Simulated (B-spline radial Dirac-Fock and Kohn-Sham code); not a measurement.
Compton profile of Np³⁵⁺

System: neptunium as Np³⁵⁺ in the configuration [Kr] 4d10 4f12.

The run's input, task.json:

```json
{"items": [{
  "Z": 93,
  "q": 35,
  "cfg": [[1, 0, 2], [2, 0, 2], [2, 1, 6], [3, 0, 2], [3, 1, 6], [3, 2, 10], [4, 0, 2], [4, 1, 6], [4, 2, 10], [4, 3, 12]],
  "A": 237,
  "rrms": 5.7436,
  "do": ["scatter"],
  "s": [0.0, 0.05, 0.1, 0.15, 0.2, 0.25, 0.3, 0.35, 0.4, 0.45, 0.5, 0.6, 0.7, 0.8, 0.9, 1.0, 1.1, 1.2, 1.4, 1.6, 1.8, 2.0, 2.5, 3.0, 3.5, 4.0, 5.0, 6.0],
  "pz": [0, 0.1, 0.2, 0.3, 0.4, 0.5, 0.6, 0.8, 1.0, 1.2, 1.4, 1.6, 1.8, 2.0, 2.5, 3.0, 4.0, 5.0, 7.0, 10.0, 15.0, 20.0, 30.0, 40.0, 60.0, 100.0],
  "hv_scatter": [1000, 2000, 8047.8, 17479.3, 20000, 100000, 500000, 1000000]
}]}
```

Launch: `python xray_run.py task.json out`

Model: the impulse approximation on Dirac-Fock densities. Program: a radial finite-basis atomic code. pz is in atomic units of momentum; subshell profiles are per electron, for a selection of subshells; open shells are spread over both j values by their weights.

```
 pz   J total   J 3p1/2   J 3d3/2   J 4d5/2   J 4f7/2
  4     2.175    0.0329    0.0239    0.0542    0.0432
  5     2.002    0.0323    0.0239    0.0500    0.0424
  7     1.588    0.0301    0.0236    0.0351    0.0377
 10     1.028    0.0241    0.0224    0.0129    0.0247
 15    0.5304    0.0120    0.0174   0.00270   0.00803
 20    0.3074   0.00444    0.0112   0.00245   0.00222
 30    0.1250   0.00124   0.00331   0.00102  0.000180
 40   0.06041   0.00116  0.000882  0.000269  1.95e-05
 60   0.01997  0.000531  7.84e-05  2.07e-05    < 1e-6
100  0.004770  7.44e-05  2.07e-06    < 1e-6    < 1e-6
```

Q: What is the peak value J(0), and which subshell contributes most to it?

A: J(0) = 2.469. The 4d5/2 subshell gives the largest part, 14 %.

Mean momentum ⟨p⟩ by subshell (a.u.): 1s1/2 114, 2s1/2 40.4, 2p1/2 52.4, 2p3/2 41.9, 3s1/2 20.0, 3p1/2 23.8, 3p3/2 20.7, 3d3/2 24.9, 3d5/2 23.9, 4s1/2 10.9, 4p1/2 12.3, 4p3/2 11.1, 4d3/2 12.6, 4d5/2 12.2, 4f5/2 13.5, 4f7/2 13.3.

Values without a named source are computed, but for edge energies of neutral atoms, which are taken from tables.
